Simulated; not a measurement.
Results of a calculation; reference values are marked as such.
Task: The fermium ion Fm37+, 63 electrons, occupied as [Kr] 4d10 4f14 5s2 5p1 (the NIST ground configuration). Code: a radial shooting solver on a logarithmic mesh with Libxc functionals. Model: scalar-relativistic Kohn-Sham, r2SCAN, spin-polarised, spherical densities, finite nucleus; open shells are filled with parallel spins first (spin-orbit coupling, left out, can overturn this in heavy ions); meta-GGA in the generalised Kohn-Sham scheme; Fermi nuclear charge, rms radius 5.89 fm (estimated from 0.836 A^(1/3) + 0.57 fm). Some entries of the table are withheld. Estimate them.

orbital,occ.,eigenvalue (Ry),<r> (bohr),<1/r> (bohr^-1)
1s up,1,-10581.35,0.01200,143.7
1s down,1,-10581.30,0.01200,143.7
2s up,1,-2121.016,0.05029,33.98
2s down,1,-2121.003,0.05029,33.98
2p up,3,-1722.662,0.04809,26.93
2p down,3,-1722.632,0.04809,26.93
3s up,1,-616.1139,0.1298,12.44
3s down,1,-616.0951,0.1298,12.44
3p up,3,-507.1450,0.1360,10.49
3p down,3,-507.1227,0.1360,10.49
3d up,5,-424.6408,0.1243,9.616
3d down,5,-424.6159,0.1243,9.616
4s up,1,-226.9924,0.2768,5.493
4s down,1,-226.9439,0.2768,5.492
4p up,3,-190.9669,0.3002,4.743
4p down,3,-190.9209,0.3002,4.743
4d up,5,-159.0369,(1),4.300
4d down,5,-158.9825,(2),4.302
4f up,7,-127.2176,0.2934,(3)
4f down,7,-127.1600,0.2932,(4)
5s up,1,-110.6363,0.5235,2.774
5s down,1,-110.2568,0.5225,2.783
5p up,1,-97.07438,(5),2.464
5p down,0,-96.65882,(6),2.468

Result: 
(1) 4d up <r> (bohr): 0.3079
(2) 4d down <r> (bohr): 0.3077
(3) 4f up <1/r> (bohr^-1): 3.984
(4) 4f down <1/r> (bohr^-1): 3.986
(5) 5p up <r> (bohr): 0.5693
(6) 5p down <r> (bohr): 0.5688

The calculation behind this took 0.25 s (wall time) on one thread (processor not recorded).
